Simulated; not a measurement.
The cerium ion Ce2+, 56 electrons, occupied as [Xe] 4f2 (the NIST ground configuration).

Calculated with a radial shooting solver on a logarithmic mesh with Libxc functionals: Dirac Kohn-Sham, LDA (Slater exchange, VWN5 correlation), spin-unpolarised, spherical densities, point nucleus; open shells fill j = l - 1/2 first.

Energy parts (eV):
total: -241039.81
kinetic: 258552.99
electron-nucleus: -586942.51
Hartree: 92886.43
exchange-correlation: -5536.71

Orbitals (lengths in bohr, moments of r in powers of bohr; <r^-3> diverges for s and p1/2; r(max) is where P^2 peaks):
orbital	occ.	eigenvalue (eV)	<r^-3>	<r>	<r^2>	r(max)	small-component weight
1s1/2	2	-40201.30	-	0.02459	0.0008219	0.01575	4.60e-02
2s1/2	2	-6440.115	-	0.1048	0.01302	0.08929	9.99e-03
2p1/2	2	-6083.437	-	0.08797	0.009540	0.06799	1.00e-02
2p3/2	4	-5637.349	7082	0.09418	0.01080	0.07325	9.44e-03
3s1/2	2	-1389.900	-	0.2786	0.08885	0.2551	3.06e-03
3p1/2	2	-1238.561	-	0.2683	0.08366	0.2417	3.00e-03
3p3/2	4	-1150.920	1428	0.2805	0.09123	0.2531	2.84e-03
3d3/2	4	-885.4085	234.5	0.2514	0.07463	0.2031	2.72e-03
3d5/2	6	-866.5595	213.2	0.2552	0.07677	0.2064	2.67e-03
4s1/2	2	-285.3427	-	0.6389	0.4611	0.5939	9.44e-04
4p1/2	2	-229.2310	-	0.6581	0.4931	0.6031	8.78e-04
4p3/2	4	-210.4053	307.4	0.6861	0.5357	0.6280	8.21e-04
4d3/2	4	-118.2664	41.55	0.7443	0.6437	0.6496	6.74e-04
4d5/2	6	-114.9954	37.39	0.7544	0.6612	0.6578	6.59e-04
4f5/2	2	-13.3258	3.814	1.209	1.988	0.7255	3.08e-04
4f7/2	0	-13.0348	3.693	1.225	2.048	0.7311	3.02e-04
5s1/2	2	-50.1616	-	1.541	2.671	1.386	2.03e-04
5p1/2	2	-35.1827	-	1.736	3.411	1.522	1.60e-04
5p3/2	4	-32.5497	42.62	1.819	3.747	1.593	1.46e-04
5d3/2	0	-13.6427	2.956	2.640	8.042	2.177	6.85e-05
5d5/2	0	-13.4141	2.645	2.677	8.268	2.211	6.66e-05
5f5/2	0	-3.9266	0.1097	7.183	58.98	6.215	1.32e-05
5f7/2	0	-3.9182	0.1110	7.208	59.38	6.243	1.34e-05
6s1/2	0	-12.9660	-	3.728	15.52	3.401	4.09e-05
6p1/2	0	-9.5697	-	4.406	21.76	3.993	3.08e-05
6p3/2	0	-9.1475	6.952	4.577	23.48	4.160	2.90e-05

The highest occupied level is 4f5/2 at -13.326 eV. The configuration is held as typed, so some empty levels lie below it. The density falls to 0.001 e/bohr^3 at r = 3.68 bohr. Summed over all electrons, <r^2> = 43.28 bohr^2, which gives a Langevin (diamagnetic) susceptibility term of -34.3 x 10^-6 cm^3/mol.

The calculation behind this took 0.19 s of wall time on one thread (processor not recorded).
